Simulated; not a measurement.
Q: These are the eigenvalues of the occupied orbitals of an atom or ion with whole-number occupations (eV). Calculated with a radial shooting solver on a logarithmic mesh with Libxc functionals: scalar-relativistic Kohn-Sham, PBE, spin-polarised, spherical densities, finite nucleus; Fermi nuclear charge, rms radius of each element as measured or else 0.836 A^(1/3) + 0.57 fm.

| orbital | eigenvalue |
|---|---|
| 1s up | -158295.0 |
| 1s down | -158291.4 |
| 2s up | -34587.70 |
| 2s down | -34585.67 |
| 2p up | -28335.98 |
| 2p down | -28333.06 |
| 3s up | -12165.09 |
| 3s down | -12162.13 |
| 3p up | -10447.99 |
| 3p down | -10444.70 |
| 3d up | -9266.066 |
| 3d down | -9262.992 |
| 4s up | -5917.596 |
| 4s down | -5903.602 |
| 4p up | -5280.084 |
| 4p down | -5265.840 |

Which element is it, and in what charge state? The configuration may be excited. Open shells, if any, are filled with parallel spins first.

A: Z = 103, lawrencium, charge +69: Lr69+ in [Ar] 3d10 4s2 4p4. The list shows which subshells hold electrons but not how many an open one holds; the 1s level, -5817.2 hartree, gives Z - s = 107.9 by -(Z - s)^2/2, which with screening and relativity narrows Z to a few neighbours, and the depths of the outer levels then fix element, charge and occupations together.

The run behind this took 0.19 s on one thread (processor not recorded).
